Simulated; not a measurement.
The numbers below are computed, except where a source is named.
The polonium ion Po36+, 48 electrons, occupied as [Kr] 4d10 4f2 (the NIST ground configuration).

Level of theory: non-relativistic Kohn-Sham, TPSS, spin-polarised, spherical densities, point nucleus; open shells are filled with parallel spins first (spin-orbit coupling, left out, can overturn this in heavy ions); meta-GGA in the generalised Kohn-Sham scheme; relativity is left out, which matters for an element this heavy (a radial shooting solver on a logarithmic mesh with Libxc functionals).

Energy parts (eV):
total: -543152.83
kinetic: 543075.28
electron-nucleus: -1219622.63
Hartree: 142073.10
exchange-correlation: -8678.59

Orbitals (lengths in bohr, moments of r in powers of bohr):
orbital	occ.	eigenvalue (eV)	<r^4>
1s up	1	-84536.71	4.730e-07
1s down	1	-84536.72	4.730e-07
2s up	1	-15508.75	0.00007535
2s down	1	-15508.65	0.00007534
2p up	3	-14995.03	0.00004703
2p down	3	-14994.97	0.00004703
3s up	1	-4804.346	0.002418
3s down	1	-4800.834	0.002414
3p up	3	-4562.864	0.002117
3p down	3	-4559.650	0.002113
3d up	5	-4115.239	0.001378
3d down	5	-4112.856	0.001374
4s up	1	-2029.841	0.03851
4s down	1	-2026.162	0.03862
4p up	3	-1920.938	0.03872
4p down	3	-1917.134	0.03885
4d up	5	-1723.661	0.03752
4d down	5	-1719.506	0.03770
4f up	2	-1470.863	0.02996
4f down	0	-1465.755	0.03020

The highest occupied level is 4f up at -1470.9 eV. The spin density at the nucleus is -2.977 e/bohr^3 (1s 0.004, 2s -0.671, 3s -6.791, 4s 4.481). Spin moment in Bohr magnetons: 2. Virial ratio -V/T = 2.00014. Summed over all electrons, <r^2> = 3.832 bohr^2, which gives a Langevin (diamagnetic) susceptibility term of -3.03 x 10^-6 cm^3/mol. For comparison, the ionisation energy in NIST's Atomic Spectra Database is 1510 eV (theoretical). In exact Kohn-Sham theory the highest level is minus the ionisation energy; the functional's error, spin-orbit coupling or QED terms that a run lacks, the filling of open shells and the uncertainty of a tabulated value can all part the two.

Timing: the run behind this needed 0.13 s of wall time on one thread (processor not recorded).
